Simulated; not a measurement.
Species: Po19+. Configuration: [Kr] 4d10 4f14 5s2 5p3. Calculated with a radial shooting solver on a logarithmic mesh with Libxc functionals: scalar-relativistic Kohn-Sham, PBE, spin-unpolarised, spherical densities, finite nucleus; Fermi nuclear charge, rms radius 5.5628 fm. Some entries of the table are withheld. Estimate them.

orbital  occ.  eigenvalue (eV)  <r^2> (bohr^2)
1s          2        -93651.61       0.0003356
2s          2        -17261.61        0.005073
2p          6              (1)        0.004357
3s          2        -4511.213         0.03254
3p          6        -3808.412         0.03389
3d         10        -3113.021         0.02807
4s          2        -1368.400          0.1534
4p          6        -1137.002          0.1754
4d         10        -875.6535          0.1933
4f         14        -588.3713          0.2031
5s          2        -557.8605          0.6312
5p          3        -481.5523          0.7507
5d          0        -390.0733          0.9298
6s          0        -306.1074             (2)

Answer. 
(1) 2p eigenvalue (eV): -14795.28
(2) 6s <r^2> (bohr^2): 1.910

Time and hardware: the run behind this took 0.19 s (wall time) on one thread (processor not recorded).
